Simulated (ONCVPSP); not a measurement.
## Po (Z = 84): ONCV pseudisation with PBE, fully relativistic reference atom.

Input for ONCVPSP 4.0.1:

```
# ATOM AND REFERENCE CONFIGURATION
# atsym  z   nc   nv     iexc    psfile
  Po 84.00   13    2        4      upf
#
#   n    l    f
    1    0    2.00
    2    0    2.00
    2    1    6.00
    3    0    2.00
    3    1    6.00
    3    2   10.00
    4    0    2.00
    4    1    6.00
    4    2   10.00
    4    3   14.00
    5    0    2.00
    5    1    6.00
    5    2   10.00
    6    0    2.00
    6    1    4.00
#
# PSEUDOPOTENTIAL AND OPTIMIZATION
# lmax
    1
#
#   l,   rc,      ep,       ncon, nbas, qcut
    0    1.80    0.00    5    9    3.50
    1    1.80    0.00    3    6    3.70
#
# LOCAL POTENTIAL
# lloc, lpopt,  rc(5),   dvloc0
    0    5    1.80    0.00
#
# VANDERBILT-KLEINMAN-BYLANDER PROJECTORs
# l, nproj, debl
    0    0    0.50
    1    1    3.10
#
# MODEL CORE CHARGE
# icmod, fcfact, rcfact
    0    0.00    0.00
#
# LOG DERIVATIVE ANALYSIS
# epsh1, epsh2, depsh
   -2.00    5.00    0.02
#
# OUTPUT GRID
# rlmax, drl
    6.00    0.01
#
# TEST CONFIGURATIONS
# ncnf
    4
# nvcnf
#   n    l    f
    2
    6    0    2.00
    6    1    3.00
#
    2
    6    0    2.00
    6    1    2.00
#
    2
    6    0    2.00
    6    1    1.00
#
    2
    6    0    2.00
    6    1    0.00
#
```

Command:

```bash
oncvpspr.x < Po.dat > Po.out
```

The program printed (shortened: citation, most of the input echo, consistency checks and plot data are left out):

```
ONCVPSP  (Optimized Norm-Conservinng Vanderbilt PSeudopotential)
relativistic version 4.0.1

#   n    l    f        energy (Ha)
    1    0    2.00    -3.4218881D+03
    2    0    2.00    -6.1699177D+02
    2    1    6.00    -5.0266414D+02    -5.9295853D+02
    3    0    2.00    -1.4971487D+02
    3    1    6.00    -1.1858019D+02    -1.3886773D+02
    3    2   10.00    -9.6632888D+01    -1.0091532D+02
    4    0    2.00    -3.4812543D+01
    4    1    6.00    -2.5045146D+01    -3.0078077D+01
    4    2   10.00    -1.6434292D+01    -1.7373054D+01
    4    3   14.00    -6.2376962D+00    -6.4573397D+00
    5    0    2.00    -6.2921112D+00
    5    1    6.00    -3.6303090D+00    -4.6273198D+00
    5    2   10.00    -1.1631166D+00    -1.2894922D+00
    6    0    2.00    -6.1753079D-01
    6    1    4.00    -1.8324327D-01    -2.7215462D-01

Reference configufation results
  iterations    22
  all-electron total energy (Ha)   -2.22477495D+04

Begin loop to  construct optimized pseudo wave functions
and semi-local pseudopoentials for all angular momenta

Calculating optimized projector #   1

 for l=   0

    Fraction of norm inside rc  0.383171
    Optimizing pswf for qcut=   3.50 a_B^-1,  ecut=   6.14 Ha
    Residual kinetic energy error=  4.75D-03 Ha
 ERROR pspot:  first pseudo wave function has node,          program will stop
 ERROR pspot: try changing psp parameters for this l
```

The run stopped because the optimised pseudo-wave of the first projector has a node, so the radial equation cannot be inverted for a potential.

The run took about 0.65 s on one core of a shared server CPU.
